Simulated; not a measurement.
All-electron atom: the hassium ion Hs17+ in [Rn] 5f5. Method: Dirac Kohn-Sham, HCTH/407, spin-unpolarised, spherical densities, finite nucleus; open shells fill j = l - 1/2 first; Fermi nuclear charge, rms radius 5.97 fm (estimated from 0.836 A^(1/3) + 0.57 fm); computed with a radial shooting solver on a logarithmic mesh with Libxc functionals.

Spin-orbit splittings of the eigenvalues, e(l+1/2) - e(l-1/2), with zeta = 2 splitting/(2l+1) and mean radii in bohr:

shell  occ.  splitting (eV)  zeta (eV)  <r> j=l-1/2  <r> j=l+1/2
2p        6            8827       5885      0.03387      0.04654
3p        6            2117       1412       0.1056       0.1282
3d       10           378.8      151.5       0.1094       0.1157
4p        6           597.1      398.0       0.2400       0.2816
4d       10               ?          ?       0.2732       0.2845
4f       14           29.27      8.363       0.2639       0.2692
5p        6           172.6      115.0       0.4908       0.5677
5d       10           26.45      10.58       0.5965       0.6182
5f        5           6.165      1.761       0.6839       0.6947
6p        6           51.46      34.31       0.9492        1.076
6d        0           7.768      3.107        1.179        1.212

Estimate the 4d splitting.

Answer. 100.5 eV (zeta = 40.19 eV).

Run time: the run behind this needed 0.14 s of wall time on one thread (processor not recorded).
